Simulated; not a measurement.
Reaction (ligand exchange at the Al–C bond): `[CH3][Al]([NH2])[CH]=O` + NH₃ → `[CH3][Al]([NH2])[NH2]` + `C=O`

Gas-phase electronic energies from the program, PBE0-D4/def2-TZVP geometries. CCSD(T)/CBS is the MP2 limit (def2-TZVPP, def2-QZVPP) plus CCSD(T) − MP2 in def2-TZVPP, frozen cores. This one scheme is used for every species. DFT in def2-TZVPP. B3LYP here is the variant with VWN-RPA as its local correlation; programs differ in this. Each species was taken in one conformer, which may not be the lowest.

`[CH3][Al]([NH2])[CH]=O`:

Z-matrix (Å, degrees):
```
C
Al 1 1.942
H 1 1.094 2 110.8
H 1 1.093 2 112.6 3 120.9
H 1 1.094 2 110.8 3 -117.9
N 2 1.769 1 123.2 3 -117.5
C 2 2.022 1 120.8 3 62.5
H 6 1.008 2 125.3 1 -0.1
H 6 1.008 2 124.9 1 179.9
O 7 1.213 2 118.9 1 0.8
H 7 1.123 2 123.9 1 -179.3
```

NH₃:

Z-matrix (Å, degrees):
```
N
H 1 1.013
H 1 1.013 2 107.1
H 1 1.013 2 107.1 3 -114.5
```

`[CH3][Al]([NH2])[NH2]`:

Cartesian coordinates in Å:
```
C 0.610 1.498 -0.612
Al -0.077 -0.188 0.083
N -1.715 -0.733 -0.321
N 0.921 -1.217 1.127
H 1.530 1.806 -0.108
H -0.116 2.308 -0.496
H 0.835 1.424 -1.681
H -2.145 -1.591 -0.020
H -2.354 -0.215 -0.901
H 1.860 -0.989 1.410
H 0.650 -2.103 1.520
```

`C=O`:

```xyz
4

C     0.000    0.002    0.004
O     0.083   -0.543   -1.056
H    -0.245    1.080    0.094
H     0.163   -0.540    0.958
```

```
             level  ΔE (kJ/mol)  difference from CCSD(T)/CBS
            PBE-D4        -88.7                         12.3
           PBE0-D4        -95.8                          5.2
          B3LYP-D4        -98.7                          2.3
           ωB97X-V        -99.4                          1.6
           ωB97M-V        -98.8                          2.2
            B2PLYP       -102.0                         -1.0
               PBE        -88.8                         12.2
            r2SCAN       -100.2                          0.8
              PBE0        -95.9                          5.1
             B3LYP        -98.7                          2.3
    MP2/def2-TZVPP       -106.3                         -5.3
SCS-MP2/def2-TZVPP       -105.9                         -4.9
     HF/def2-QZVPP       -112.6                        -11.6
    MP2/def2-QZVPP       -106.5                         -5.5
SCS-MP2/def2-QZVPP       -106.2                         -5.2
     MP2/CBS(def2)       -106.1                         -5.1
       CCSD(T)/CBS       -101.0                            0
```

Largest T1 diagnostic among the species: 0.015.

In def2-TZVPP, CCSD(T) changes the Hartree–Fock value by +10.5 kJ/mol (the triples alone add +2.5 kJ/mol) and MP2 changes it by +5.4 kJ/mol. From PBE to PBE0 (25 % exact exchange), in def2-TZVPP and without D4, ΔE moves by −7.1 kJ/mol.

CCSD(T)/CBS has its own doubt, a few kJ/mol and more with outer-core shells, so smaller differences from it don't rank the levels.

Wall times of runs on species here (4 to 11 atoms): PBE0-D4/def2-TZVPP single point (4 runs), 0.35 to 2.5 s each on 2 to 4 threads; PBE-D4/def2-TZVPP single point (4 runs), 0.4 to 2.4 s each on 2 to 4 threads; wB97X-V/def2-TZVPP single point (4 runs), 0.95 to 7 s each on 2 to 4 threads; PBE0-D4/def2-TZVP vibrational analysis (3 runs), 4 to 95 s each on 2 threads; PBE0-D4/def2-TZVP relaxation (4 runs), 2.4 s to 1.7 min each on 2 to 4 threads; CCSD(T)/def2-TZVPP single point (4 runs), 1 s to 2.2 min each on 2 to 4 threads. They ran on AMD EPYC 7R13 or Arm Neoverse V1 (where recorded). Some hosts were shared, so the times are rough. The program was a development build.
